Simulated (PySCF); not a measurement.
Isomers of C6H12O. Computed, not measured: TDDFT wB97X-D/def2-SVPD, vertical, gas phase, core orbitals frozen in the response (PySCF). Geometries: GFN2-xTB; one conformer of each isolated species. Triplets are in the Tamm–Dancoff approximation. 'Strongest' means the level of largest summed f among the lowest 8 singlets; it needn't be the same kind of state in each.

Task: Rank by computed lowest triplet energy, lowest first.
A. `C1CCCCC1O`
B. `C1CCCOCC1`
C. `C/C=C/OC(C)C`
D. `CO/C=C\C(C)C`
E. `CC(C)[C@@H](C)C=O`

Result: E (3.64 eV), D (4.33 eV), C (4.49 eV), A (7.05 eV), B (7.25 eV).

| SMILES | T1 (eV) | S1 (eV) | f (strongest) | HOMO (eV) | first f ≥ 0.01 (nm) | S1 mainly |
| --- | --- | --- | --- | --- | --- | --- |
| CC(C)[C@@H](C)C=O | 3.64 | 4.19 | 0.04 | -9.22 | 163 | H→L (96%) |
| CO/C=C\C(C)C | 4.33 | 6.36 | 0.51 | -8.12 | 195 | H→L (76%) |
| C/C=C/OC(C)C | 4.49 | 6.54 | 0.17 | -8.12 | 190 | H→L (73%) |
| OC1CCCCC1 | 7.05 | 7.25 | 0.04 | -9.46 | 171 | H→L (52%) |
| C1CCCOCC1 | 7.25 | 7.36 | 0.05 | -9.05 | 168 | H→L (72%) |

H and L stand for HOMO and LUMO.

Timing: 5 timed runs behind this (TDDFT wB97X-D/def2-SVPD; inputs of 19 atoms) needed 38 to 64 s of wall time each (median 51 s), on one thread (processor not recorded).
